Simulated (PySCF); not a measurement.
An unknown gives this computed stick spectrum. Computed with TDDFT CAM-B3LYP/def2-SVPD, vertical, gas phase, core orbitals frozen in the response (PySCF). Geometries: GFN2-xTB, one conformer each.

```json
{"state": "S1", "E (eV)": "5.72", "f": "0.022", "main configurations (H = HOMO, L = LUMO)": "H→L (95%)"}
{"state": "S2", "E (eV)": "6.42", "f": "0.020", "main configurations (H = HOMO, L = LUMO)": "H-1→L (64%), H-2→L (30%)"}
{"state": "S3", "E (eV)": "6.73", "f": "0.200", "main configurations (H = HOMO, L = LUMO)": "H→L+1 (85%)"}
{"state": "S4", "E (eV)": "7.24", "f": "0.029", "main configurations (H = HOMO, L = LUMO)": "H-2→L (56%), H-1→L (27%)"}
{"state": "S5", "E (eV)": "7.51", "f": "0.031", "main configurations (H = HOMO, L = LUMO)": "H-1→L+1 (72%), H→L+2 (10%)"}
{"state": "S6", "E (eV)": "7.57", "f": "0.041", "main configurations (H = HOMO, L = LUMO)": "H→L+2 (47%), H-1→L+1 (12%), H→L+5 (12%)"}
{"state": "S7", "E (eV)": "7.70", "f": "0.0083", "main configurations (H = HOMO, L = LUMO)": "H-3→L (66%)"}
{"state": "S8", "E (eV)": "7.76", "f": "0.036", "main configurations (H = HOMO, L = LUMO)": "H-2→L+1 (31%), H→L+3 (31%), H→L+4 (17%)"}
```

**Question.** Which candidate is it? All have the formula CH11FSi4.
A. `F[SiH2][SiH2]C([SiH3])[SiH3]`
B. `[SiH3]C[SiH2][Si@@H](F)[SiH3]`
C. `FC[SiH2][SiH2][SiH2][SiH3]`
D. `[SiH2](F)C[SiH]([SiH3])[SiH3]`

**Answer.** B. Its S1, at 5.72 eV, is the lowest among the candidates; the nearest of the others has S1 at 6.49 eV. S1 is HOMO→LUMO (95%). Löwdin shares by element: HOMO silicon 67% or more, fluorine 9% (atoms not listed hold the other 24%); LUMO silicon 65% or more, hydrogen 7% or more (atoms not listed hold the other 28%). At the same level the other candidates give, for their lowest levels:
- `FC[SiH2][SiH2][SiH2][SiH3]`: 6.78 eV (f 0.100); 6.89 eV (f 0.103); 7.12 eV (f 0.039); 7.16 eV (f 0.078); 7.41 eV (f 0.209); T1 5.93 eV; HOMO -9.42, LUMO 0.43 eV
- `F[SiH2][SiH2]C([SiH3])[SiH3]`: 6.49 eV (f 0.021); 7.20 eV (f 0.003); 7.30 eV (f 0.061); 7.34 eV (f 0.011); 7.55 eV (f 0.010); T1 5.72 eV; HOMO -9.86, LUMO 0.10 eV
- `F[SiH2]C[SiH]([SiH3])[SiH3]`: 6.75 eV (f 0.127); 7.06 eV (f 0.103); 7.15 eV (f 0.006); 7.44 eV (f 0.025); 7.53 eV (f 0.015); T1 5.84 eV; HOMO -9.46, LUMO 0.43 eV

Conformer computed: `[F:1][Si@@H:2]([SiH3:3])[SiH2:4][CH2:5][SiH3:6]`: F1–Si2–Si4–C5 -44°, Si2–Si4–C5–Si6 -58°.
Triplets come from the Tamm–Dancoff approximation.

Run times: 4 timed runs behind this (TDDFT CAM-B3LYP/def2-SVPD; inputs of 17 atoms) took 76 s to 2 min of wall time each, on one thread of Arm Neoverse N1 or Arm Neoverse V2. The hosts were shared with other jobs, which can slow a run.
